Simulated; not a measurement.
Consider the ligand exchange at the Si–Cl bond: `CO[SiH](N)Cl` + NH₃ → `CO[SiH](N)N` + HCl.

Gas-phase electronic energies from the program, PBE0-D4/def2-TZVP geometries. CCSD(T)/CBS adds triple-zeta CCSD(T) − MP2 to the extrapolated MP2 energy (def2 sets, frozen cores). This one scheme is used for every species. Functionals use def2-TZVPP. B3LYP here is the variant with VWN-RPA as its local correlation; programs differ in this. One conformer a species, not always the lowest.

`CO[SiH](N)Cl`:

Cartesian coordinates in Å:
```
C -0.358 1.319 1.342
O -0.640 0.481 0.242
Si 0.398 -0.627 -0.354
N -0.210 -1.433 -1.709
Cl 2.114 0.360 -0.920
H 0.442 2.026 1.102
H -0.063 0.740 2.224
H -1.263 1.879 1.581
H 0.745 -1.603 0.702
H -0.894 -2.164 -1.607
H -0.271 -0.977 -2.604
```

NH₃:

Z-matrix (Å, degrees):
```
N
H 1 1.013
H 1 1.013 2 107.1
H 1 1.013 2 107.1 3 -114.5
```

`CO[SiH](N)N`:

```xyz
13

C     0.927    0.146    1.684
O     1.280    0.007    0.330
Si    0.190   -0.127   -0.893
N    -0.738    1.312   -0.888
N    -0.956   -1.388   -0.820
H     0.255    0.996    1.845
H     0.434   -0.758    2.061
H     1.838    0.307    2.263
H     1.057   -0.406   -2.062
H    -0.285    2.203   -0.761
H    -1.543    1.392   -1.487
H    -1.741   -1.356   -0.191
H    -0.717   -2.329   -1.081
```

HCl:

Cartesian coordinates in Å:
```
Cl 0.603 -0.091 -0.193
H -0.603 0.091 0.193
```

| level | ΔE (kJ/mol) | difference from CCSD(T)/CBS |
| --- | --- | --- |
| r2SCAN-D4 | 45.8 | 3.0 |
| PBE0-D4 | 45.8 | 3.0 |
| ωB97X-V | 43.8 | 1.0 |
| B2PLYP | 43.0 | 0.2 |
| r2SCAN | 46.1 | 3.3 |
| B3LYP | 43.0 | 0.2 |
| MP2/def2-QZVPP | 45.2 | 2.4 |
| SCS-MP2/def2-QZVPP | 43.3 | 0.5 |
| MP2/CBS(def2) | 46.7 | 3.9 |
| CCSD/CBS(def2) | 42.1 | -0.7 |
| CCSD(T)/CBS | 42.8 | 0 |

Largest T1 diagnostic among the species: 0.010.

CCSD(T)/CBS has its own doubt, a few kJ/mol and more with outer-core shells, so smaller differences from it don't rank the levels.

Wall times of runs on species here (2 to 13 atoms): PBE0-D4/def2-TZVPP single point (4 runs), 0.2 to 15 s each on 2 to 4 threads, plus one NVIDIA H100 GPU for one of the runs; PBE0-D4/def2-TZVP relaxation (4 runs), 0.65 to 87 s each on 2 to 4 threads, plus one NVIDIA H100 GPU for one of the runs. They ran on AMD EPYC 7R13 or Arm Neoverse V1 (where recorded). Some hosts and some GPUs were shared, and the program was a development build.
